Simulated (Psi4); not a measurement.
ClTl, triplet, at a GFN2-xTB geometry of the parent state (such geometries of metal compounds can be far from the true shape) (a higher spin typed on purpose: for a closed-shell molecule this is an excited state) (core potentials on Tl).

Input for Psi4:
```
memory 2 GB

molecule {
0 3
Tl   -0.00000000   -0.00000000   -0.44980442
Cl    0.00000000    0.00000000    2.14318575
}

set {
  basis def2-svp
  reference uks
}

energy('r2scan')
print_variables()
```

Q: Give the number of basis functions at the level R2SCAN/def2-SVP (Psi4).

A: 44

Q: Predict the <S^2> from R2SCAN/def2-SVP.

A: 2.008

These values belong to the state on which the SCF converged, which isn't shown to be the lowest.
